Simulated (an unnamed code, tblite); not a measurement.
Forces on Ga(PH3)Me3 (C₃H₁₂GaP) at its PBE-D4/def2-SVP geometry. Total charge 0; singlet.

The xTB rows come from tblite. Another isomer (singlet) lies 0.35 eV lower at PBE0-D4/def2-TZVP; other spin states weren't run for this one.

GFN1-xTB (tblite), largest force 0.97 eV/Å:

```xyz
17
positions Å, forces eV/Å
C     1.071    1.423   -1.169    0.316    0.452   -0.390
C     1.419   -1.354    0.836    0.447   -0.451    0.239
C    -0.903    1.063    1.631   -0.316    0.313    0.512
Ga    0.360    0.260    0.300   -0.286   -0.212   -0.247
P    -1.429   -1.011   -1.156   -0.478   -0.345   -0.397
H    -1.013   -1.699   -2.342   -0.539    0.364    0.721
H    -2.529   -0.310   -1.751    0.620   -0.697    0.266
H    -2.201   -2.087   -0.605    0.367    0.661   -0.607
H     1.864    2.082   -0.752   -0.256   -0.161   -0.327
H     0.295    2.087   -1.602    0.418   -0.226    0.026
H     1.534    0.838   -1.990   -0.178    0.383    0.211
H     2.285   -1.027    1.450   -0.261   -0.304   -0.198
H     1.832   -1.903   -0.036   -0.128    0.072    0.453
H     0.831   -2.064    1.453    0.365    0.145   -0.264
H    -1.475    0.295    2.193    0.107    0.434   -0.161
H    -1.623    1.766    1.164    0.177   -0.272    0.342
H    -0.318    1.642    2.377   -0.376   -0.156   -0.181
```

GFN2-xTB (tblite), largest force 1.16 eV/Å:

```
C 0.255 0.380 -0.358
C 0.369 -0.410 0.192
C -0.300 0.259 0.432
Ga 0.055 0.029 0.028
P -0.781 -0.559 -0.643
H -0.381 0.362 0.672
H 0.598 -0.538 0.286
H 0.385 0.612 -0.454
H -0.296 -0.205 -0.309
H 0.375 -0.235 0.089
H -0.171 0.324 0.259
H -0.309 -0.280 -0.228
H -0.137 0.135 0.410
H 0.318 0.202 -0.248
H 0.160 0.382 -0.181
H 0.225 -0.268 0.283
H -0.365 -0.191 -0.231
```

PBE-D4/def2-TZVP (unnamed code), largest force 0.34 eV/Å:

```
C 0.133 0.215 -0.219
C 0.205 -0.249 0.099
C -0.185 0.139 0.243
Ga -0.026 -0.021 -0.026
P -0.161 -0.119 -0.139
H -0.071 0.086 0.157
H 0.143 -0.104 0.072
H 0.096 0.143 -0.084
H -0.205 -0.174 -0.112
H 0.212 -0.191 0.115
H -0.133 0.158 0.220
H -0.230 -0.089 -0.158
H -0.123 0.150 0.241
H 0.157 0.190 -0.175
H 0.153 0.211 -0.163
H 0.191 -0.197 0.125
H -0.156 -0.148 -0.196
```

Wall times with 17 atoms in the input: PBE-D4/def2-TZVP single point in the unnamed code, 3.9 s on 4 threads, on Arm Neoverse V1. The hosts were shared, so the times are rough. The unnamed code was a development build.
